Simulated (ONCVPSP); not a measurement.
Tm (Z = 69): ONCV pseudisation with PBEsol, non-relativistic reference atom.

ONCVPSP 4.0.1 input, shortened (lines: element, Z, core and valence counts, functional; n l f; lmax; l rc ep ncon nbas qcut; lloc lpopt rc5 dvloc0; l nproj debl; icmod fcfact rcfact), PBEsol, non-relativistic:

```
  Tm 69.00    9    5  -116133      upf
    1    0    2.00
    2    0    2.00
    2    1    6.00
    3    0    2.00
    3    1    6.00
    3    2   10.00
    4    0    2.00
    4    1    6.00
    4    2   10.00
    4    3   13.00
    5    0    2.00
    5    1    6.00
    6    0    1.75
    6    1    0.25
    3
    0    0.50    0.00    5    8   25.50
    1    2.50    0.00    4    7    6.30
    2    2.75    0.45    5    9    3.50
    3    0.80    0.00    4    9   19.20
    4    5    0.40    1.00
    0    2    3.20
    1    2    3.60
    2    2    1.00
    3    2    3.50
    1    0.50    0.00
```

All-electron outer shells of the reference configuration (PBEsol, non-relativistic, ld1.x):

```tsv
shell	level (eV)	outermost node (bohr)	outermost maximum (bohr)
4d	-173.15	0.24	0.50
5s	-45.14	0.64	1.18
5p	-26.09	0.66	1.30
4f	-7.85	–	0.49
6s	-3.76	1.62	3.64
6p	-1.45	1.90	4.73
```

Q: Does this generation succeed?

A: No. ONCVPSP 4.0.1 stopped with "ERROR pspot: first pseudo wave function has node, program will stop": the optimised pseudo-wave of the first projector has a node, so the radial equation cannot be inverted for a potential. The 5s radius of 0.50 bohr lies inside the outermost node of the all-electron wave at 0.64 bohr. It happened in the s channel.

Cost: the ONCVPSP run behind this lasted 0.42 s of wall time on one thread (processor not recorded).
